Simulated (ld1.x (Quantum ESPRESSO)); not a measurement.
Plane-wave convergence, TM potential for Lr (Z = 103)

```json
{
  "Element": "lawrencium (Lr)",
  "Generator": "ld1.x (Quantum ESPRESSO) 7.5",
  "Type": "norm-conserving Troullier–Martins (Kleinman–Bylander form)",
  "Functional": "LDA (PZ)",
  "Relativity": "scalar-relativistic",
  "Frozen core": "[Xe] 4f14 5d10 5f14",
  "Valence charge": "11",
  "Reference configuration": "6s2 6p6 6d1 7s2 7p0",
  "Partial waves": "6s (bound): rc 1.80 bohr; 6p (bound): rc 1.45 bohr; 6d (bound): rc 3.20 bohr",
  "Local potential": "all-electron potential smoothed inside 1.85 bohr (lloc = -1)",
  "Core correction": "none"
}
```

Occupied shells without a wave of their own: 7s. They enter only through the test configuration that unscreens the potential.

The pseudo-atom Hamiltonian at the reference potential is diagonalised in spherical Bessel functions j_l(qr) that vanish at 20 bohr, with q² up to the cutoff. All-electron valence levels (Ry): 6s -5.2347, 7s -0.3953, 6p -2.2014, 7p -0.0858, 6d -0.1084.

**Question.** How do the lowest levels (Ry) of each channel move with the cutoff, and are there ghosts?

**Answer.**

```
cutoff (Ry)     s #1     s #2     s #3     p #1     p #2     d #1    f #1  Σ f·Δε (mRy)
          8  -5.0492  -0.3709  -0.0057  -1.9965  -0.0737  -0.0829  0.0972        1661.9
         15  -5.1164  -0.3756  -0.0063  -2.0637  -0.0790  -0.1078  0.0972        1090.6
         25  -5.2196  -0.3866  -0.0075  -2.1454  -0.0828  -0.1084  0.0972         370.9
         40  -5.2283  -0.3878  -0.0076  -2.1951  -0.0855  -0.1084  0.0972          52.8
         55  -5.2340  -0.3888  -0.0077  -2.1968  -0.0856  -0.1084  0.0972          29.7
         80  -5.2345  -0.3889  -0.0078  -2.2008  -0.0858  -0.1084  0.0972           3.9
        110  -5.2347  -0.3890  -0.0078  -2.2012  -0.0858  -0.1084  0.0972           1.0
        160  -5.2347  -0.3890  -0.0078  -2.2014  -0.0858  -0.1084  0.0972           0.1
        400  -5.2347  -0.3890  -0.0078  -2.2014  -0.0858  -0.1084  0.0972           0.0
```

Result: no extra level below or beside the all-electron valence levels (s, p, d, f tested); 10 mRy is reached at 80 Ry and 1 mRy at 120 Ry.

Its largest configuration-test error is -875 meV.

Cost: the run behind this needed 2.3 s of wall time on one thread (processor not recorded).
